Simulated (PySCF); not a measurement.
Gas-phase reaction: 6 CHF3 + 4 C = 3 C2F6 + C4H6 (butadiene)

Computed with PySCF and rigid-rotor harmonic-oscillator thermochemistry at 1 bar. † marks an energy on the PBE0/def2-TZVP geometry and frequencies; other levels use their own. 6-31G* has spherical d functions here. Open shells (unrestricted): C (multiplicity 3, electronic degeneracy 9); the rest are closed-shell singlets. Spin-orbit splitting is ignored; it lowers the true energy and changes the entropy of C. B3LYP is the form with VWN-RPA correlation. The harmonic model lacks anharmonicity and excited electronic states, which grow with temperature; levels with a mode under 35 cm⁻¹ are left out. Internal rotation in C2F6, C4H6 (butadiene) is treated as a harmonic vibration of one conformer, which makes the entropy rough.

ΔH° and ΔS° at 298 K: B3LYP/def2-TZVP† -2542 kJ, -919 J/K; HF/6-31G* -1861 kJ, -927 J/K; HF/def2-TZVP† -1807 kJ, -919 J/K; M06-2X/def2-TZVP† -2624 kJ, -919 J/K.

Problem. With the heat capacities included, give log10 K (1 bar) at 600, 1200, 1400, 1600, 2500 K from B3LYP/def2-TZVP†, HF/6-31G*, HF/def2-TZVP†, M06-2X/def2-TZVP†.

Solution. 
```tsv
T (K)	B3LYP/def2-TZVP†	HF/6-31G*	HF/def2-TZVP†	M06-2X/def2-TZVP†
600	173.4	113.7	109.5	180.6
1200	63.4	33.3	31.5	67.0
1400	47.9	21.9	20.5	50.9
1600	36.2	13.4	12.2	38.9
2500	7.1	-7.7	-8.2	8.8
```
